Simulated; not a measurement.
Input (B3LYP/def2-TZVPD):

Input:
```yaml
crystal:
  periodic: [false, false, false]
  atoms:
    - {symbol: C, position_ang: [1.53788800, -0.00507245, 0.00900371]}
    - {symbol: C, position_ang: [0.06007826, 0.06220676, -0.07739376]}
    - {symbol: C, position_ang: [-0.99362372, 0.71357322, 0.32251957]}
    - {symbol: C, position_ang: [-1.10452683, -0.84476233, -0.24609088]}
    - {symbol: H, position_ang: [1.80518062, -0.92399338, 0.55106033]}
    - {symbol: H, position_ang: [2.00061200, -0.08763088, -0.98291102]}
    - {symbol: H, position_ang: [1.97797608, 0.85910783, 0.52264672]}
    - {symbol: H, position_ang: [-1.28372466, 1.35963751, 1.14481047]}
    - {symbol: H, position_ang: [-1.49893834, -0.76279241, -1.28383829]}
basis:
  gaussian:
    orbitals: def2-TZVPD
hamiltonian:
  xc: {name: B3LYP}
total_charge: -1
output: {forces: true}
```

Output:

```
Functional definition: B3LYP
integrals: 0.07 GiB planned
951 factors; their error is unknown
mean field: 0.90 GiB planned
mean field evaluation 1: about -4220.8107 eV, gradient 4.6e1 eV
mean field evaluation 2: about -4187.7327 eV, gradient 9.3e1 eV
mean field evaluation 4: about -4226.2994 eV, gradient 7.9e0 eV
mean field evaluation 8: about -4226.5472 eV, gradient 1.9e-1 eV
mean field evaluation 16: about -4226.5286 eV, gradient 9.9e-3 eV
mean field -4226.52855344 eV, -155.3220594949 hartree, gradient 2.2e-5 eV, S^2 0.000000; 0 other end points of the search recorded, 0 dependent functions left out
the calculation of the forces begins
reference -4226.52884153 eV, -155.3220700822 hartree; 15, 15 occupied and 178, 178 virtual orbitals, 951 factors
Total energy: -4226.52884153 eV, -155.3220700822 hartree
Atom 0 at     1.537888    -0.005072     0.009004 Å, force     0.027411    -0.004210    -0.030555 eV/Å
Atom 1 at     0.060078     0.062207    -0.077394 Å, force     0.043762    -0.075167    -0.018571 eV/Å
Atom 2 at    -0.993624     0.713573     0.322520 Å, force    -0.084597    -0.107400     0.073144 eV/Å
Atom 3 at    -1.104527    -0.844762    -0.246091 Å, force     0.004593     0.319946    -0.154652 eV/Å
Atom 4 at     1.805181    -0.923993     0.551060 Å, force     0.017787    -0.012661     0.012667 eV/Å
Atom 5 at     2.000612    -0.087631    -0.982911 Å, force    -0.011209     0.000164     0.017803 eV/Å
Atom 6 at     1.977976     0.859108     0.522647 Å, force    -0.011335    -0.003050    -0.000357 eV/Å
Atom 7 at    -1.283725     1.359638     1.144810 Å, force    -0.007800    -0.017910    -0.047308 eV/Å
Atom 8 at    -1.498938    -0.762792    -1.283838 Å, force     0.021387    -0.099712     0.147829 eV/Å
Dipole moment:     0.978567     0.634911     0.012282 e Å
```
